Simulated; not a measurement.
Polarisability of neutral astatine, [Hg] 6p5, at imaginary frequency. Method: scalar-relativistic Kohn-Sham, exchange-only LDA, spin-polarised, spherical densities, finite nucleus; open shells are filled with parallel spins first (spin-orbit coupling, left out, can overturn this in heavy ions); Fermi nuclear charge, rms radius 5.5391 fm; computed with a radial shooting solver on a logarithmic mesh with Libxc functionals. Response by self-consistent Sternheimer equations with the Hartree and adiabatic exchange-only LDA kernel, the relativistic mass of each level held fixed and spin-orbit coupling left out.

w (hartree)  alpha1(iw) (bohr^3)
0.00266                    44.98
0.0143                     44.88
0.0360                     44.38
0.0697                     42.83
0.118                      39.51
0.186                      34.08
0.280                      27.09
0.413                      19.78
0.605                      13.31
0.892                      8.339
1.35                       4.913
2.12                       2.698
3.59                       1.295
6.94                      0.4742
17.5                      0.1094

Static values: alpha1 = 44.98 bohr^3 (6.665 angstrom^3; uncoupled 74.50). C6 = 565.3, triple-dipole C9 = 17790 atomic units. One-pole (London) frequency 4 C6 / (3 alpha1^2) = 0.373 hartree, against 0.197 for minus the highest occupied eigenvalue. Recommended static value: 42 bohr^3 (Schwerdtfeger and Nagle, 2023 table).

The run behind this took 2.4 s (wall time) on one thread (processor not recorded).
